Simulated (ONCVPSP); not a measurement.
## Logarithmic derivatives: Al, ONCV

- Element: Al (Z = 13)
- Generator: ONCVPSP 4.0.1
- Type: optimised norm-conserving Vanderbilt (ONCV)
- Functional: PBEsol
- Relativity: scalar-relativistic
- Frozen core: [Ne]
- Valence charge: 3
- Reference configuration: 3s2 (charge +1)
- Partial waves: 3s: rc 2.10 bohr, ncon 3, nbas 6, qcut 2.8 1/bohr, 1 projector; p scattering state at 0.38 Ha: rc 1.60 bohr, ncon 3, nbas 7, qcut 5.2 1/bohr, 2 projectors, debl 1.1 Ha; d scattering state at 0.07 Ha: rc 2.25 bohr, ncon 4, nbas 7, qcut 4.4 1/bohr, 2 projectors, debl 2.8 Ha
- Local potential: polynomial inside 1.10 bohr (lpopt 5, dvloc0 3 Ha)
- Core correction: Teter function, fcfact 2.25, rcfact 1.8

The phase is arctan(r·R′/R) of the radial function R(r), unwrapped; energies in Ha, scanned from -2 to 5 Ha. A pole is an energy at which the radial function vanishes at the test radius. The pseudo phase is shifted by a multiple of π to meet the all-electron one at the reference energy, and phase errors are pseudo minus all-electron; the curves can meet again beyond the range given. Levels narrower than the energy grid can be missing from the lists of poles.

| channel | radius (bohr) | reference energy (Ha) | poles, all-electron | poles, pseudo | unbroken range about the reference energy with phases within 0.05 rad | phase error 1 Ha above the reference energy (rad) |
| --- | --- | --- | --- | --- | --- | --- |
| s | 2.13 | -0.54 | 0.83 | 0.44, 1.81 | below 0.3 | -0.092 |
| p | 1.62 | 0.38 | 3.40 | 3.25 | -1.8 to 3.9 | +0.000 |
| d | 2.28 | 0.07 | 1.24, 4.91 | 1.24, 4.97 | the whole range | +0.000 |

Phases in the p channel:

```json
{"E (Ha)": "-1.98", "all-electron": "1.173", "pseudo": "1.111"}
{"E (Ha)": "-1.80", "all-electron": "1.127", "pseudo": "1.077"}
{"E (Ha)": "-1.62", "all-electron": "1.078", "pseudo": "1.036"}
{"E (Ha)": "-1.44", "all-electron": "1.022", "pseudo": "0.987"}
{"E (Ha)": "-1.26", "all-electron": "0.956", "pseudo": "0.926"}
{"E (Ha)": "-1.08", "all-electron": "0.875", "pseudo": "0.850"}
{"E (Ha)": "-0.90", "all-electron": "0.774", "pseudo": "0.753"}
{"E (Ha)": "-0.72", "all-electron": "0.645", "pseudo": "0.628"}
{"E (Ha)": "-0.54", "all-electron": "0.479", "pseudo": "0.466"}
{"E (Ha)": "-0.36", "all-electron": "0.270", "pseudo": "0.261"}
{"E (Ha)": "-0.18", "all-electron": "0.023", "pseudo": "0.018"}
{"E (Ha)": "0.00", "all-electron": "-0.242", "pseudo": "-0.244"}
{"E (Ha)": "0.18", "all-electron": "-0.491", "pseudo": "-0.491"}
{"E (Ha)": "0.36", "all-electron": "-0.701", "pseudo": "-0.701"}
{"E (Ha)": "0.54", "all-electron": "-0.867", "pseudo": "-0.867"}
{"E (Ha)": "0.72", "all-electron": "-0.996", "pseudo": "-0.996"}
{"E (Ha)": "0.90", "all-electron": "-1.097", "pseudo": "-1.097"}
{"E (Ha)": "1.08", "all-electron": "-1.176", "pseudo": "-1.176"}
{"E (Ha)": "1.26", "all-electron": "-1.240", "pseudo": "-1.240"}
{"E (Ha)": "1.44", "all-electron": "-1.292", "pseudo": "-1.292"}
{"E (Ha)": "1.62", "all-electron": "-1.336", "pseudo": "-1.335"}
{"E (Ha)": "1.80", "all-electron": "-1.373", "pseudo": "-1.373"}
{"E (Ha)": "1.98", "all-electron": "-1.405", "pseudo": "-1.405"}
{"E (Ha)": "2.16", "all-electron": "-1.433", "pseudo": "-1.434"}
{"E (Ha)": "2.34", "all-electron": "-1.458", "pseudo": "-1.460"}
{"E (Ha)": "2.52", "all-electron": "-1.481", "pseudo": "-1.484"}
{"E (Ha)": "2.70", "all-electron": "-1.502", "pseudo": "-1.506"}
{"E (Ha)": "2.88", "all-electron": "-1.521", "pseudo": "-1.528"}
{"E (Ha)": "3.06", "all-electron": "-1.539", "pseudo": "-1.549"}
{"E (Ha)": "3.24", "all-electron": "-1.556", "pseudo": "-1.570"}
{"E (Ha)": "3.42", "all-electron": "-1.572", "pseudo": "-1.592"}
{"E (Ha)": "3.60", "all-electron": "-1.589", "pseudo": "-1.617"}
{"E (Ha)": "3.78", "all-electron": "-1.604", "pseudo": "-1.644"}
{"E (Ha)": "3.96", "all-electron": "-1.620", "pseudo": "-1.676"}
{"E (Ha)": "4.14", "all-electron": "-1.636", "pseudo": "-1.717"}
{"E (Ha)": "4.32", "all-electron": "-1.653", "pseudo": "-1.772"}
{"E (Ha)": "4.50", "all-electron": "-1.670", "pseudo": "-1.855"}
{"E (Ha)": "4.68", "all-electron": "-1.688", "pseudo": "-1.998"}
{"E (Ha)": "4.86", "all-electron": "-1.708", "pseudo": "-2.299"}
```

Run time: the ONCVPSP run behind this took 2.4 s of wall time on one thread (processor not recorded).
